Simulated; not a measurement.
All-electron atom: At LIX in [Ar] 3d9 (the NIST ground configuration).

All-electron calculation, scalar-relativistic Kohn-Sham, BLYP, spin-polarised, spherical densities, finite nucleus; open shells are filled with parallel spins first (spin-orbit coupling, left out, can overturn this in heavy ions); Fermi nuclear charge, rms radius 5.5391 fm. Program: a radial shooting solver on a logarithmic mesh with Libxc functionals.

Energy parts (Ry):
total: -39950.1098
kinetic: 46297.4087
electron-nucleus: -91890.0585
Hartree: 6196.0682
exchange-correlation: -553.5282

Orbitals (lengths in bohr, moments of r in powers of bohr; <r^-3> diverges for s and p1/2):
orbital,occ.,eigenvalue (Ry),<r^-3>,<1/r>,<r>
1s up,1,-7310.659,-,107.2,0.01529
1s down,1,-7310.654,-,107.2,0.01529
2s up,1,-1536.418,-,25.29,0.06414
2s down,1,-1536.067,-,25.29,0.06413
2p up,3,-1346.594,34410,21.92,0.05861
2p down,3,-1346.303,34420,21.93,0.05860
3s up,1,-553.9530,-,9.614,0.1619
3s down,1,-553.5373,-,9.609,0.1619
3p up,3,-499.4276,8627,8.658,0.1631
3p down,3,-499.0178,8617,8.654,0.1632
3d up,5,-449.6497,1033,8.102,0.1467
3d down,4,-449.1433,1033,8.099,0.1467
4s up,0,-279.3820,-,4.789,0.3174
4s down,0,-279.2174,-,4.786,0.3176
4p up,0,-258.5247,3090,4.410,0.3273
4p down,0,-258.3678,3086,4.408,0.3275

The highest occupied level is 3d down at -6110.9 eV. The electron density at the nucleus is 3.783e+06 e/bohr^3 (large components only). Spin moment in Bohr magnetons: 1. Summed over all electrons, <r^2> = 0.5050 bohr^2, which gives a Langevin (diamagnetic) susceptibility term of -0.4 x 10^-6 cm^3/mol. For comparison, the ionisation energy in NIST's Atomic Spectra Database is 6122 eV (theoretical). In exact Kohn-Sham theory the highest level is minus the ionisation energy, but local and semilocal functionals leave it too shallow, through self-interaction and a potential that decays too fast; potentials with the right tail come closer.

The calculation behind this needed 0.15 s of wall time on one thread (processor not recorded).
